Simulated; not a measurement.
Consider the redistribution: `C[Si]SC` + `SC[NH][GeH3]` → `CS[Si]S` + `CC[NH][GeH3]`.

Calculated with an electronic-structure code (gas phase, PBE0-D4/def2-TZVP geometries, no zero-point term in ΔE). CCSD(T)/CBS is the MP2 limit (def2-TZVPP, def2-QZVPP) plus CCSD(T) − MP2 in def2-TZVPP, frozen cores. This one scheme is used for every species. Functionals use def2-TZVPP. B3LYP here is the variant with VWN-RPA as its local correlation; programs differ in this. For Ge outer-core shells are correlated without core-valence functions, which leaves a few kJ/mol of doubt a bond. Scalar relativity is left out up to krypton. Each species was taken in one conformer, which may not be the lowest.

```tsv
level	ΔE (kcal/mol)	difference from CCSD(T)/CBS
r2SCAN-D4	-24.5	-0.2
B3LYP-D4	-24.0	0.3
ωB97X-V	-23.8	0.5
r2SCAN	-24.6	-0.3
PBE0	-24.7	-0.4
HF/def2-TZVPP	-25.6	-1.3
CCSD/def2-TZVPP	-24.3	0.0
MP2/def2-QZVPP	-24.9	-0.6
SCS-MP2/def2-QZVPP	-24.7	-0.4
HF/CBS(def2)	-25.3	-1.0
CCSD(T)/CBS	-24.3	0
```

Largest T1 diagnostic among the species: 0.015.

CCSD(T)/CBS has its own doubt, a few kJ/mol and more with outer-core shells, so smaller differences from it don't rank the levels.

Wall-clock times of runs on species here (8 to 13 atoms): PBE0-D4/def2-TZVPP single point (4 runs), 2.9 to 4.8 s each on 2 to 4 threads; PBE0-D4/def2-TZVP vibrational analysis, 75 s on one NVIDIA H100 GPU, with 2 threads. They ran on AMD EPYC 7R13 or Arm Neoverse V2. The hosts and some GPUs were shared with other jobs. The program was a development build.
